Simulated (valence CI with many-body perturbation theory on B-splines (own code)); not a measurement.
Results of a calculation; reference values are marked as such.
**Db64+ in three bases**

Method: valence CI with perturbative core correlation (CI+MBPT): five valence electrons over a frozen Dirac-Fock core [Kr], radial functions for each j: 7 s, 7 p, 8 d, 6 f, 4 g, 1 h, with the one-electron correlation potential Σ1, the two-electron term Σ2, the three-electron term Σ3, Breit, model QED; selected CI, second order for the rest, scaled by the run's own slope (own B-spline code, finite nucleus).

The last digits are not significant, and no measured levels were compared; by estimate large intervals hold to a few tenths of a per cent, small ones and those within an open d or f shell to about a per cent. Among the levels kept, up to 250 cm⁻¹ of a level comes from second order outside the variational space, and about a tenth of that is noise between levels of different J, which matters for small intervals. The list stops below the first excitations out of the core. Only levels of the ground parity were solved; by the run's estimate the other parity begins above the list, which can be wrong where configurations are misplaced.

The reference run has the lowest level (4d3/2^4 4d5/2) J=5/2 and an ionisation energy of 4413.01 eV. Its largest variational space holds 20000 state functions.

Levels are named by their leading jj configuration (3d3/2^4 stands for four electrons in 3d with j = 3/2), which in mixed levels can hold well under half, so a name can repeat and another be missing. Letters in brackets count levels of one name in rising energy.

Changed runs:
A. basis 6 s, 6 p, 5 d, 5 f, 1 g
B. basis 5 s, 5 p, 4 d, 4 f

Excitation energies of the reference run in cm⁻¹, and shifts in cm⁻¹:

```csv
Level,Reference,A,B
(4d3/2^3 4d5/2^2) J=5/2 [a],842910,-304,-768
(4d3/2^3 4d5/2^2) J=7/2 [a],899994,-147,+66
(4d3/2^3 4d5/2^2) J=3/2 [a],910090,-131,+35
(4d3/2^3 4d5/2^2) J=11/2,911101,-35,+79
(4d3/2^3 4d5/2^2) J=9/2,938522,-70,+556
(4d3/2^3 4d5/2^2) J=5/2 [b],959403,-23,+976
(4d3/2^3 4d5/2^2) J=7/2 [b],978930,+13,+1028
(4d3/2^3 4d5/2^2) J=1/2,985764,-28,+1187
(4d3/2^3 4d5/2^2) J=3/2 [b],1078960,+151,+1773
(4d3/2^2 4d5/2^3) J=5/2 [a],1735300,-413,-960
(4d3/2^2 4d5/2^3) J=7/2,1783770,-308,-189
(4d3/2^2 4d5/2^3) J=11/2,1789500,-204,-223
Ionisation energy (eV),4413.01,-0.08,-0.23
```

Time and hardware: 3 timed runs behind this needed 35 to 82 s of wall time each, on one thread of Arm Neoverse V2. The hosts were shared with other jobs.
